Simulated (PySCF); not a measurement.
Predicted microwave data (CAM-B3LYP/def2-SVPD in PySCF (dipole) on a GFN2-xTB geometry, gas phase) for one isomer of C4H7NSi:

* Rotational constants: A = 7557, B = 1781, C = 1623 MHz
* Dipole components: |μa| = 4.05 D, |μb| = 0.00 D, |μc| = 1.44 D
* Inertial defect: -39.29 u·Å²
* κ: -0.95

Problem. Which structure is it? (One computed conformer of each.)
A. `[NH2:1][SiH:2]1[CH:3]=[CH:4][CH:5]=[CH:6]1` with H–N1–Si2–C3 179° and -44°
B. `[H]/[N:1]=[CH:2]\[CH2:3][C:4]#[C:5][SiH3:6]` with N1–C2–C3–C4 1°
C. `[N:1]#[C:2][CH:3]1[CH2:4][SiH2:5][CH2:6]1` with C2–C3–C4–Si5 129°, C3–C4–Si5–C6 -8°, C4–Si5–C6–C3 8°, C2–C3–C6–Si5 -129°

Solution. C. It is N#CC1C[SiH2]C1, a near-prolate asymmetric top, point group Cs. The candidates at the same level (rigid rotor, commonest isotopes):

```
            SMILES  A (MHz)  B (MHz)  C (MHz)  μa (D)  μb (D)  μc (D)  Δ (u·Å²)  point group                        rotor
    N#CC1C[SiH2]C1     7557     1781     1623    4.05    0.00    1.44    -39.29           Cs  near-prolate asymmetric top
    N[SiH]1C=CC=C1     5763     2482     1974    0.12    0.69    0.93    -35.26           C1               asymmetric top
[H]/N=C\CC#C[SiH3]     8048     1121     1001    0.61    2.22    0.02     -9.02            –  near-prolate asymmetric top
```

`N[SiH]1C=CC=C1` has B 39 % too high; `[H]/N=C\CC#C[SiH3]` has C 38 % too low. In the right answer the mirror of this Cs structure is the ac plane, so μb vanishes by symmetry (the 0.01 D computed is a residue). No structure here is proved a minimum.

Timing: 3 timed runs behind this (TDDFT CAM-B3LYP/def2-SVPD; inputs of 13 atoms) took 22 to 27 s of wall time each, on one thread of Arm Neoverse V1 (where recorded). Some hosts were shared, so the times are rough.
